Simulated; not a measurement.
H₂B₃O₃ (SMILES [B]1OBOBO1), doublet, geometry from GFN2-xTB; MP2/STO-3G.

A correct input:

Input for the program:
Input:
```yaml
crystal:
  periodic: [false, false, false]
  atoms:
    - {symbol: B, position_ang: [0.84764447, 1.05869636, -0.44322339]}
    - {symbol: O, position_ang: [1.37682875, -0.15179262, -0.10627797]}
    - {symbol: B, position_ang: [0.57274001, -1.16265845, 0.31632496]}
    - {symbol: O, position_ang: [-0.76697225, -0.95793786, 0.40104083]}
    - {symbol: B, position_ang: [-1.31023903, 0.24153226, 0.06930465]}
    - {symbol: O, position_ang: [-0.49956289, 1.24748569, -0.35243410]}
    - {symbol: H, position_ang: [1.03254502, -2.19928698, 0.60412444]}
    - {symbol: H, position_ang: [-2.46562116, 0.40939446, 0.14521434]}
basis:
  gaussian:
    orbitals: STO-3G
magnetization: {spin_polarized: true, initial_magnetization: 1}
correlation: {method: mp2}
```

It converges to -296.32923 Eh.

Edit:
```diff
 crystal:
-  periodic: [false, false, false]
+  periodic: [true, true, true]
   atoms:
```

Question: What happens when this is run?

Answer: periodic was left true beside a Gaussian basis. The program stops before any SCF cycle: `Error: YAML parse error: error: line 2 column 3: crystal: missing field 'lattice' (a structure is typed as 'lattice' and 'atoms', a molecule's as 'atoms' in Å alone, or read from a run's directory, 'checkpoint')`.

Edit:
```diff
 magnetization: {spin_polarized: true, initial_magnetization: 1}
-correlation: {method: mp2}
+correlation: {method: mp2, frozen_orbitals: {"B": 0}}
```

Question: Predict the outcome of the edited job.

Answer: frozen_orbitals names only one element. The program stops before any SCF cycle: `Error: "frozen_orbitals" has no count for O`.

Edit:
```diff
 correlation: {method: mp2}
+kpoints:
+  mp_grid: {grid: [1, 1, 1]}
```

Question: Predict the outcome of the edited job.

Answer: A plane-wave key was typed in a Gaussian-basis run. The program stops before any SCF cycle: `Error: invalid value for 'basis.gaussian': such a run doesn't read kpoints; remove what it names`.

Edit:
```diff
-    - {symbol: H, position_ang: [1.03254502, -2.19928698, 0.60412444]}
+    - {symbol: H, position_ang: [0.71068151, -1.47364701, 0.40266480]}
```

Question: What does the program do after this edit?

Answer: Two atoms were placed far too close. The run ends without an error, but with the wrong result: -293.94185 Eh against -296.32923 Eh for the correct input (2.39 Eh).
